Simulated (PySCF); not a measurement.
**Ionisation energy of Db¹⁰³⁺ by level of theory**

Db¹⁰³⁺ 1s2 (1S) → Db¹⁰⁴⁺ 1s1 (2S), as a difference of total energies. Calculation: PySCF 2.14, in an even-tempered Gaussian basis (15 s from 440 bohr⁻², ratio 2.2; 7 p from 660 bohr⁻², ratio 2.4; 4 d from 2000 bohr⁻², ratio 2.4; 3 f from 3000 bohr⁻², ratio 2.4; 3 g from 4400 bohr⁻², ratio 2.4); the spin-free X2C one-electron Hamiltonian (Gaussian nucleus). Correlated levels: nothing frozen; virtual orbitals above 40 to 60 times the deepest correlated orbital energy dropped. The calculations carry no spin-orbit coupling.

```csv
method,ionisation energy (eV)
UHF,179147.1
LDA,179007.9
PBE,179217.5
PBE0,179200.0
r2SCAN,179198.5
M06-2X,179231.2
MP2 (all electrons),179150.7
SCS-MP2 (all electrons),179151.4
```

**Question.** How much does correlation contribute at MP2 (all electrons)?

**Answer.** 179150.7 − (179147.1) = 3.6 eV, measured against UHF.

For this ion Breit and QED terms and the two-electron picture change, all absent here, outweigh the differences among the correlated methods.

For comparison: 178505 ± 10 eV (theoretical estimate listed by NIST; NIST Atomic Spectra Database, ionization energies).
